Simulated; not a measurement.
The gradient vanishes at this geometry of [AlH2]+ (point group D∞h).

```xyz
3

Al     0.0000     0.0000    -0.0001
H      0.2445    -1.5277     0.0859
H     -0.2445     1.5276    -0.0858
```
Charge +1, spin multiplicity 1.

### Question
Minimum or saddle, according to frozen-core CCSD(T)/def2-TZVP, restricted?

### Answer
Minimum. Harmonic wavenumbers (cm⁻¹): 519, 519, 2029, 2120. No other multiplicity that converged ends lower.
